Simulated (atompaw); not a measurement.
**Before and after: PAW (atompaw) potential for protactinium**

| Quantity | Value |
| --- | --- |
| Element | protactinium |
| Generator | atompaw 4.2.0.5 |
| Type | PAW |
| Functional | LDA (PW92) |
| Relativity | scalar-relativistic |
| Frozen core | [Xe] 4f14 |
| Valence charge | 23 |
| Reference configuration | 5d10 5f2 6s2 6p6 6d1 7s1.5 7p0 (charge +0.5) |
| Partial waves | 6s (bound): rc 2.80 bohr; 7s (bound): rc 3.00 bohr; 6p (bound): rc 2.55 bohr; 7p (bound, empty): rc 3.00 bohr; 5d (bound): rc 1.30 bohr; 6d (bound): rc 3.00 bohr; 5f (bound): rc 2.15 bohr; 5f channel at 4.15 Ry: rc 3.00 bohr |
| Local potential | ultrasoft scheme with l = 4 at -0.5 Ry, radius 2.20 bohr |
| Core correction | smooth core density matched at 2.85 bohr |
| Augmentation charge | besselshape compensation charge, radius 2.70 bohr; PAW radius 3.00 bohr; waves and projectors: custom polynom vanderbiltortho |

Change: all radii scaled by about 1.20 (s 3.38, p 3.06, d 1.56, f 2.58 bohr); local potential ultrasoft scheme with l = 4 at -0.5 Ry, radius 2.64 bohr; augmentation besselshape compensation charge, radius 3.26 bohr; PAW radius 3.62 bohr; waves and projectors: custom polynom vanderbiltortho; core correction smooth core density matched at 3.44 bohr.

Cutoffs: the cutoffs (Ry, on a coarse ladder) from which the occupation-weighted sum of valence levels, in a spherical-Bessel basis at the reference potential, stays within 10 and 1 mRy of its value at 400 Ry; they do not see the model core or the augmentation charge, which bear on the density cutoff.

Question: What does the change do?

Answer: The potential gets softer (100 Ry and 160 Ry → 70 Ry and 110 Ry); neither file shows a bound ghost. A larger radius leaves more room for a smooth pseudo-wave, so fewer plane waves are needed.

```tsv
quantity	base	changed
cutoff, loose	100 Ry	70 Ry
cutoff, tight	160 Ry	110 Ry
loose cutoff by channel (10 mRy a level)	s 6 Ry, p 10 Ry, d 55 Ry, f 25 Ry	s 6 Ry, p 6 Ry, d 40 Ry, f 15 Ry
bound ghosts	none	none
lowest overlap eigenvalue by channel	s 0.69, p 0.74, d 0.64, f 0.71	s 0.57, p 0.66, d 1.00, f 1.00
```

 The cutoffs see the waves, projectors and local potential, not the compensation charge or the core.

Of two timed runs behind this, the shorter took 10 s of wall time and the longer 12 s, on one thread (processor not recorded).
